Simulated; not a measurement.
Bh2+, 105 electrons, occupied as [Rn] 5f14 6d4 7s1.

Calculated with a radial shooting solver on a logarithmic mesh with Libxc functionals: scalar-relativistic Kohn-Sham, PBE, spin-unpolarised, spherical densities, point nucleus.

Energy parts (Ry):
part                        energy
total                  -83136.2961
kinetic                107309.5979
electron-nucleus      -219064.5690
Hartree                 29870.3470
exchange-correlation    -1251.6720

Orbitals (lengths in bohr, moments of r in powers of bohr):
orbital  occ.  eigenvalue (Ry)      <r^2>   <1/r>
1s          2        -12554.59  0.0001632   169.8
2s          2        -2500.748   0.002391   39.96
2p          6        -1927.475   0.002397   29.46
3s          2        -661.8429    0.01549   14.35
3p          6        -508.0573    0.01808   11.50
3d         10        -407.6168    0.01533   10.43
4s          2        -184.6611    0.06955   6.273
4p          6        -134.9137    0.08631   5.191
4d         10        -96.64218    0.09308   4.661
4f         14        -59.75026    0.08548   4.313
5s          2        -46.33818     0.2742   2.942
5p          6        -30.07541     0.3642   2.432
5d         10        -16.48864     0.4776   2.063
5f         14         -4.03906     0.8111   1.576
6s          2         -8.60637      1.224   1.289
6p          6         -4.57856      1.964  0.9840
6d          4         -1.58588      4.459  0.6464
7s          1         -1.68365      7.354  0.4922

The highest occupied level is 6d at -21.577 eV. Summed over all electrons, <r^2> = 61.39 bohr^2, which gives a Langevin (diamagnetic) susceptibility term of -48.6 x 10^-6 cm^3/mol.

Timing: the calculation behind this needed 0.23 s of wall time on one thread (processor not recorded).
